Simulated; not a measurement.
Sg IV, 103 electrons, occupied as [Xe] 4f14 5d10 5f14 6s1 6p6 6d3 7s1 (not the ground configuration).

Method: scalar-relativistic Kohn-Sham, LDA (Slater exchange, VWN5 correlation), spin-polarised, spherical densities, finite nucleus; open shells are filled with parallel spins first (spin-orbit coupling, left out, can overturn this in heavy ions); Fermi nuclear charge, rms radius 5.97 fm (estimated from 0.836 A^(1/3) + 0.57 fm); computed with a radial shooting solver on a logarithmic mesh with Libxc functionals.

Energy parts (eV):
total: -1100161.65
kinetic: 1393109.81
electron-nucleus: -2872760.11
Hartree: 395656.99
exchange-correlation: -16168.33

Orbitals (lengths in bohr, moments of r in powers of bohr; r(max) is where P^2 peaks; r(90%) holds 90 % of the orbital's charge):
| orbital | occ. | eigenvalue (eV) | r(90%) | <r^4> | <1/r> | r(max) |
|---|---|---|---|---|---|---|
| 1s up | 1 | -165618.3 | 0.0205 | 8.816e-08 | 163.0 | 0.006082 |
| 1s down | 1 | -165618.1 | 0.0205 | 8.816e-08 | 163.0 | 0.006082 |
| 2s up | 1 | -32857.65 | 0.0719 | 0.00001115 | 38.53 | 0.03816 |
| 2s down | 1 | -32857.47 | 0.0719 | 0.00001115 | 38.53 | 0.03816 |
| 2p up | 3 | -25633.06 | 0.0734 | 0.00001217 | 29.09 | 0.03433 |
| 2p down | 3 | -25632.90 | 0.0734 | 0.00001217 | 29.09 | 0.03433 |
| 3s up | 1 | -8687.322 | 0.175 | 0.0003935 | 13.92 | 0.1095 |
| 3s down | 1 | -8687.205 | 0.175 | 0.0003935 | 13.92 | 0.1095 |
| 3p up | 3 | -6742.036 | 0.189 | 0.0005385 | 11.34 | 0.1162 |
| 3p down | 3 | -6741.920 | 0.189 | 0.0005385 | 11.34 | 0.1162 |
| 3d up | 5 | -5415.349 | 0.179 | 0.0004272 | 10.31 | 0.09576 |
| 3d down | 5 | -5415.211 | 0.179 | 0.0004272 | 10.31 | 0.09576 |
| 4s up | 1 | -2421.126 | 0.362 | 0.007462 | 6.106 | 0.2425 |
| 4s down | 1 | -2420.941 | 0.362 | 0.007461 | 6.106 | 0.2425 |
| 4p up | 3 | -1789.836 | 0.403 | 0.01141 | 5.112 | 0.2668 |
| 4p down | 3 | -1789.639 | 0.403 | 0.01141 | 5.112 | 0.2668 |
| 4d up | 5 | -1284.625 | 0.425 | 0.01390 | 4.595 | 0.2693 |
| 4d down | 5 | -1284.410 | 0.425 | 0.01390 | 4.595 | 0.2693 |
| 4f up | 7 | -793.6538 | 0.422 | 0.01324 | 4.249 | 0.2281 |
| 4f down | 7 | -793.4504 | 0.422 | 0.01324 | 4.249 | 0.2281 |
| 5s up | 1 | -614.3887 | 0.711 | 0.1136 | 2.870 | 0.4872 |
| 5s down | 1 | -614.0208 | 0.711 | 0.1135 | 2.870 | 0.4872 |
| 5p up | 3 | -407.2679 | 0.821 | 0.2006 | 2.393 | 0.5515 |
| 5p down | 3 | -406.8587 | 0.821 | 0.2001 | 2.394 | 0.5514 |
| 5d up | 5 | -228.5603 | 0.957 | 0.3651 | 2.025 | 0.6104 |
| 5d down | 5 | -228.0078 | 0.955 | 0.3625 | 2.027 | 0.6102 |
| 5f up | 7 | -64.9035 | 1.31 | 1.329 | 1.532 | 0.7031 |
| 5f down | 7 | -63.8803 | 1.30 | 1.275 | 1.542 | 0.7014 |
| 6s up | 1 | -125.5948 | 1.52 | 2.326 | 1.254 | 0.9950 |
| 6s down | 0 | -123.9166 | 1.51 | 2.286 | 1.260 | 0.9928 |
| 6p up | 3 | -74.1105 | 1.91 | 5.842 | 0.9730 | 1.207 |
| 6p down | 3 | -71.8705 | 1.90 | 5.713 | 0.9798 | 1.202 |
| 6d up | 3 | -33.5226 | 2.78 | 25.34 | 0.6705 | 1.612 |
| 6d down | 0 | -30.8304 | 2.81 | 26.60 | 0.6708 | 1.600 |
| 7s up | 1 | -32.9670 | 3.46 | 62.42 | 0.5174 | 2.260 |
| 7s down | 0 | -30.4471 | 3.55 | 68.82 | 0.5068 | 2.275 |

The highest occupied level is 7s up at -32.967 eV. The configuration is held as typed, so some empty levels lie below it. The electron density at the nucleus is 2.329e+07 e/bohr^3 (large components only). The spin density at the nucleus is 8266 e/bohr^3 (1s 24, 2s 2, 3s 3, 4s 0, 5s -2, 6s 7033, 7s 1204). Summed over all electrons, <r^2> = 54.94 bohr^2, which gives a Langevin (diamagnetic) susceptibility term of -43.5 x 10^-6 cm^3/mol. The density falls to 0.001 e/bohr^3 at r = 3.81 bohr.

The run behind this took 0.45 s of wall time on one thread (processor not recorded).
